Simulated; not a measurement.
Reactions of `CC#[N+][BH-](C)C`.

Isolated molecules relaxed with PBE0-D4/def2-TZVP; ΔE leaves out vibrations. CCSD(T)/CBS is the MP2 limit (def2-TZVPP, def2-QZVPP) plus CCSD(T) − MP2 in def2-TZVPP, frozen cores. This one scheme is used for every species, atoms too. For atomizations the MP2-based limit and the directly extrapolated one differ by several kJ/mol either way, and by 10 to 25 for some Ge, Se and Sn compounds, so smaller differences from it don't rank the levels. No spin–orbit coupling; open shells (•) take unrestricted orbitals. Spin–orbit coupling would lower the free atoms: a little for B, C. One conformer a species, not always the lowest.

(1) Order these by ΔE at CCSD(T)/CBS, lowest first. (Best estimate.)
A. `CC#[N+][BH-](C)C` → `BN(C)CC=C`
B. `CC#N` + `CBC` → `CC#[N+][BH-](C)C`
C. `CC#[N+][BH-](C)C` → `BN(C=C)CC`
D. `CC#[N+][BH-](C)C` → B• + 4 C• + 10 H• + N•

Largest T1 diagnostic: 0.014, for B•.

Results:

(1) B (-41.6 kJ/mol), C (-27.4 kJ/mol), A (-3.8 kJ/mol), D (+6351.5 kJ/mol).

Wall-clock times of runs on species here: CCSD(T)/def2-TZVPP single point (5 runs), 3.1 s to 31 min each. They ran on 2 to 4 threads of various Arm Neoverse and Intel Xeon processors (where recorded). Some shared hosts; development build.
